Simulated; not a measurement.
CH₃Cl₃STi, SMILES `C[S][Ti]([Cl])([Cl])[Cl]`. Total charge 0; spin multiplicity 1. The geometry is a stationary point of PBE0-D4/def2-TZVP. It is one conformer, not always the lowest.

```xyz
9

C    -1.578    0.312    0.012
S    -0.449   -0.425    1.234
Ti    1.473   -0.338    0.100
Cl    1.200   -1.473   -1.743
Cl    2.948   -1.197    1.436
Cl    1.853    1.754   -0.390
H    -1.272    1.330   -0.226
H    -1.609   -0.293   -0.893
H    -2.566    0.329    0.471
```

(1) What is the dipole moment at PBE/def2-TZVPP? (Estimate.)

(2) And with r2SCAN, B3LYP, ωB97M-V? (Estimate.)

(3) Give the Mulliken charges with PBE, B3LYP, r2SCAN in def2-TZVPP. (An estimate is asked.)

## Answers

(1) Computed: 2.15 D, with components (-2.08, 0.50, -0.20) D in this frame, pointing from negative to positive charge.

(2) The program gave: r2SCAN 2.25 D, B3LYP 2.19 D, ωB97M-V 2.13 D.

(3) The calculation gave: 
```csv
atom,PBE,B3LYP,r2SCAN
C1,-0.22,-0.24,-0.12
S2,-0.12,-0.13,-0.14
Ti3,0.49,0.59,0.59
Cl4,-0.19,-0.22,-0.22
Cl5,-0.16,-0.19,-0.19
Cl6,-0.19,-0.22,-0.22
H7,0.13,0.13,0.10
H8,0.13,0.13,0.10
H9,0.13,0.13,0.10
```

B3LYP here is the variant with VWN-RPA as its local correlation; programs differ in this.

Wall-clock times of runs on this molecule (9 atoms): PBE0-D4/def2-TZVPP single point, 4.6 s; B97M-V/def2-TZVPP single point, 11 s; wB97M-V/def2-TZVPP single point, 16 s; PBE0-D4/def2-TZVP relaxation, 28 s; PBE0-D4/def2-TZVP vibrational analysis, 2.2 min. They ran on 8 threads of Arm Neoverse V2. The hosts were shared with other jobs. The program was a development build.
